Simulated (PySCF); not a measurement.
A PySCF script (with the pyscf-properties extension) for the NMR shieldings of `[H]/N=C1\CCC[C@@H]1[GeH2][Br]`, C5H10BrGeN, on a GFN2-xTB geometry:

```python
import basis_set_exchange as bse
import numpy as np
from pyscf import gto, dft
from pyscf.prop import nmr

atoms = """
N    -0.075956    1.559684    1.462535
C    -0.441927    0.720874    0.597416
C    -1.635860   -0.190990    0.543138
C    -1.496621   -0.915446   -0.798815
C     0.013456   -0.931462   -1.057232
C     0.462485    0.438563   -0.557548
Ge    2.313896    0.662222    0.149269
Br    2.599235   -0.942712    1.736073
H    -0.718296    1.708835    2.237610
H    -1.563233   -0.895868    1.376636
H    -2.574645    0.355139    0.647158
H    -1.922667   -1.917403   -0.779028
H    -1.997320   -0.344672   -1.584139
H     0.258314   -1.101201   -2.105884
H     0.477028   -1.724361   -0.462019
H     0.292196    1.195689   -1.326918
H     2.614711    1.981493    0.798481
H     3.386444    0.347934   -0.888392
"""
names = dict.fromkeys(["N", "C", "Ge", "Br", "H"], "pcSseg-1")
basis = {el: gto.basis.parse(bse.get_basis(n, elements=[el], fmt="nwchem")) for el, n in names.items()}
mol = gto.M(atom=atoms, basis=basis, charge=0, verbose=0)
mf = dft.RKS(mol, xc="PBE0")
mf.grids.level = 2
mf.grids.alignment = dft.numint.BLKSIZE   # the property module wants whole blocks of grid points
mf.conv_tol = 1e-9
mf.kernel()

calc = nmr.RKS(mf)   # GIAO
C = mf.mo_coeff
Co = C[:, mf.mo_occ > 0]
resp = mf.gen_response(singlet=True, hermi=2)
def vind(x):   # induced exchange potential for any number of trial vectors
    d = np.einsum("pi,xij,qj->xpq", C, 2 * x.reshape(-1, C.shape[1], Co.shape[1]), Co, optimize=True)
    return np.einsum("xpq,pi,qj->xij", resp(d - d.transpose(0, 2, 1)), C, Co, optimize=True).ravel()
mo1, _ = nmr.rhf.solve_mo1(calc, with_cphf=vind)
sigma = calc.kernel(mo1)
for i, s in enumerate(sigma):   # ppm
    print("%2d %-2s %9.2f" % (i, mol.atom_pure_symbol(i), np.trace(s) / 3))
```

Question: Give the expected output.

Answer: 
```
 0 N     -67.27
 1 C      -8.71
 2 C     149.93
 3 C     156.62
 4 C     158.19
 5 C     138.57
 6 Ge   1375.59
 7 Br   2893.91
 8 H      21.41
 9 H      29.62
10 H      29.41
11 H      29.64
12 H      29.81
13 H      29.72
14 H      29.63
15 H      28.91
16 H      25.93
17 H      26.40
```

These numbers come from an equivalent density-fitted implementation of the same equations, which agrees with the script to about 0.01 ppm for H and up to a few tenths of a ppm for heavy atoms, so last digits may differ.

Relativistic effects, spin–orbit coupling among them, are left out; they matter for Br, Ge and for the light atoms bonded to it.

Size and cost of the density-fitted run: 234 basis functions, 110 s wall time on 1 thread of an Arm Neoverse N1, shared host; peak memory 1.1 GiB.
